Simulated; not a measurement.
Species: N IV. Configuration: 1s1 2s2 3s1 (not the ground configuration).

All-electron calculation, Dirac Kohn-Sham, BLYP, spin-unpolarised, spherical densities, finite nucleus; Fermi nuclear charge, rms radius 2.5582 fm. Program: a radial shooting solver on a logarithmic mesh with Libxc functionals.

Energy parts (eV):
| part | energy |
|---|---|
| total | -928.723 |
| kinetic | 928.211 |
| electron-nucleus | -1990.861 |
| Hartree | 221.346 |
| exchange-correlation | -87.419 |

Orbitals (lengths in bohr, moments of r in powers of bohr):
orbital  occ.  eigenvalue (eV)    <r^2>     <r>
1s1/2       1        -530.1831  0.06418  0.2186
2s1/2       2         -86.2592    1.141  0.9854
3s1/2       1         -28.1082    7.575   2.584

The highest occupied level is 3s1/2 at -28.108 eV. The density falls to 0.001 e/bohr^3 at r = 3.71 bohr.

Run on one thread of a shared host, so times are rough (Arm Neoverse N1): 0.05 s of CPU time, 0.05 s wall, 16 iterations on 2189 mesh points.
